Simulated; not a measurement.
By single points with PBE0-D3(BJ)/def2-SVP this is an excited spin state. This state lies 0.83 eV above the relaxed state of multiplicity 1.

**[3]rhombene `c1cc2cc3ccc4cc5cccc6cc7ccc8cc(c1)c2c1c3c4c(c56)c7c81` (charge 0, multiplicity 3)**

These are PBE0-D3(BJ)/def2-SVP // PBE-D3(BJ)/def2-SVP in values and carry that method's errors.

```json
{
 "highest_occupied_spin_orbital": "-4.20 eV",
 "dipole_moment": "0.00 D",
 "total_energy": "-1149.6466 Ha",
 "cost": "around 9 core-minutes (rough)"
}
```

```xyz
44

C     -4.9381    -2.8526    -0.0038
C     -4.9492    -1.4529    -0.0033
C     -3.7240    -0.7087    -0.0022
C     -3.7003     0.7023    -0.0014
C     -2.4841     1.4313    -0.0002
C     -2.4517     2.8650     0.0008
C     -1.2571     3.5551     0.0019
C      0.0011     2.8670     0.0020
C      1.2402     3.5563     0.0030
C      2.4743     2.8719     0.0028
C      3.7311     3.5615     0.0036
C      4.9381     2.8526     0.0033
C      4.9492     1.4529     0.0022
C      3.7240     0.7086     0.0015
C      3.7003    -0.7023     0.0006
C      2.4842    -1.4313     0.0000
C      2.4517    -2.8650    -0.0006
C      1.2571    -3.5551    -0.0012
C     -0.0011    -2.8670    -0.0013
C     -1.2402    -3.5563    -0.0021
C     -2.4743    -2.8720    -0.0024
C     -3.7311    -3.5615    -0.0034
C     -2.4761    -1.4304    -0.0018
C     -1.2423    -0.7177    -0.0008
C     -1.2405     0.7159     0.0000
C     -0.0004     1.4322     0.0010
C      1.2423     0.7176     0.0010
C      2.4761     1.4304     0.0018
C      1.2405    -0.7159     0.0001
C      0.0004    -1.4322    -0.0006
H     -5.8911    -3.4032    -0.0047
H     -5.9022    -0.9025    -0.0036
H     -4.6532     1.2546    -0.0017
H     -3.4077     3.4112     0.0007
H     -1.2526     4.6562     0.0027
H      1.2378     4.6577     0.0038
H      3.7304     4.6620     0.0045
H      5.8911     3.4032     0.0038
H      5.9022     0.9025     0.0019
H      4.6532    -1.2546     0.0004
H      3.4077    -3.4112    -0.0006
H      1.2526    -4.6562    -0.0016
H     -1.2378    -4.6577    -0.0026
H     -3.7304    -4.6620    -0.0037
```
Charge 0, spin multiplicity 3.
